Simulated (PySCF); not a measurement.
**Lr: ionisation energy**

Lr [Rn] 5f14 7s2 7p1 (2P) → Lr+ [Rn] 5f14 7s2 (1S), as a difference of total energies. Calculation: PySCF 2.14, in cc-pVDZ-X2C (9s8p6d4f1g, 100 functions); the spin-free X2C one-electron Hamiltonian (Gaussian nucleus). Correlated levels: valence: [Xe] 4f14 5d10 frozen. The calculations carry no spin-orbit coupling.

| method | ionisation energy (eV) |
| --- | --- |
| UHF | 3.809 |
| MP2 (valence) | 3.847 |
| SCS-MP2 (valence) | 3.845 |
| CCSD (valence) | 4.045 |
| CCSD(T) (valence) | 4.078 |

Question: How much does correlation contribute at CCSD(T) (valence)?

Answer: 4.078 − (3.809) = 0.269 eV, measured against UHF.

A first-order spin-orbit estimate (lowest level to lowest level, LS coupling) adds 0.507 eV.

Errors of the correlated levels include the incompleteness of this basis and the frozen core.

For comparison: 4.96 ± 0.05 eV (measured; NIST Atomic Spectra Database, ionization energies).
